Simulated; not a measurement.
Reaction (silylene formation by 1,1-elimination): `CO[SiH](F)CC[SiH2]F` → `CC[SiH2]F` + `CO[Si]F`

Gas-phase electronic energies from the program, PBE0-D4/def2-TZVP geometries. CCSD(T)/CBS is the MP2 limit (def2-TZVPP, def2-QZVPP) plus CCSD(T) − MP2 in def2-TZVPP, frozen cores. This one scheme is used for every species. DFT in def2-TZVPP. B3LYP here is the variant with VWN-RPA as its local correlation; programs differ in this. One conformer a species, not always the lowest.

CCSD(T)/CBS gives +134.6 kJ/mol.

Another level gave +117.7 kJ/mol. Which?
A. CCSD/def2-TZVPP
B. CAM-B3LYP/def2-TZVPP
C. B3LYP-D4/def2-TZVPP
D. revPBE/def2-TZVPP

B. CAM-B3LYP 117.7, CCSD/def2-TZVPP 129.8, B3LYP-D4 125.2, revPBE 90.5 kJ/mol.

Largest T1 diagnostic among the species: 0.014.

The D4 term adds +24.1 kJ/mol with B3LYP and +14.0 kJ/mol with PBE0; it sums over pairs of atoms, weighted by their polarisabilities, and B3LYP, whose exchange is more repulsive, gets the larger term. From BLYP to BHLYP (50 % exact exchange), in def2-TZVPP and without D4, ΔE moves by +45.3 kJ/mol. Leaving LDA and LC-ωPBE aside and taking each functional with its dispersion term where it has one, the values, not all of them listed here, spread over 44.2 kJ/mol, from BLYP-D4 to r2SCAN0-D4. LDA lies +37.4 kJ/mol from PBE without D4.

CCSD(T)/CBS has its own doubt, a few kJ/mol and more with outer-core shells, so smaller differences from it don't rank the levels.

Wall times of runs on species here (7 to 18 atoms): BLYP-D4/def2-TZVPP single point (3 runs), 1.1 to 15 s each on 2 threads, plus one NVIDIA H100 GPU for one of the runs; PBE0-D4/def2-TZVP vibrational analysis (2 runs), 46 s to 1.7 min each on 2 threads, plus one NVIDIA H100 GPU for one of the runs. The processor was AMD EPYC 7R13 (where recorded). Some hosts and some GPUs were shared with other jobs. The program was a development build.
